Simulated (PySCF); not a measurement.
Excitations are Tamm–Dancoff values on a coarser integration grid. The basis has no diffuse functions, so Rydberg states are missing or too high.

Cartesian coordinates (Å):
```xyz
11

O     -2.8322     1.1888    -0.2667
Si    -1.4278     1.5260     0.2431
Si    -0.1445    -0.3994     0.6580
O     -1.2231    -1.5880     0.2647
Si     1.7999    -0.4854    -0.6529
H     -0.9467     2.9275     0.4185
H      0.2203    -0.4447     2.0988
H     -2.0965    -1.2698    -0.0013
H      2.6872     0.6267    -0.2295
H      2.5098    -1.7728    -0.4696
H      1.4537    -0.3088    -2.0827
```
Charge 0, multiplicity 1.

**Question.** What is the computed HOMO, S1–T1 gap (TDA), S1 oscillator strength, total energy and dipole moment (PySCF 2.14.0 with PBE-D3(BJ)/def2-TZVP // B3LYP-D3(BJ)/def2-TZVP)?

**Answer.** 
| Quantity | Result |
|---|---|
| HOMO | -6.38 eV |
| S1–T1 gap (TDA) | 0.54 eV |
| S1 oscillator strength | 0.014 |
| total energy | -1022.0677 Ha |
| dipole moment | 0.615 e·Å |
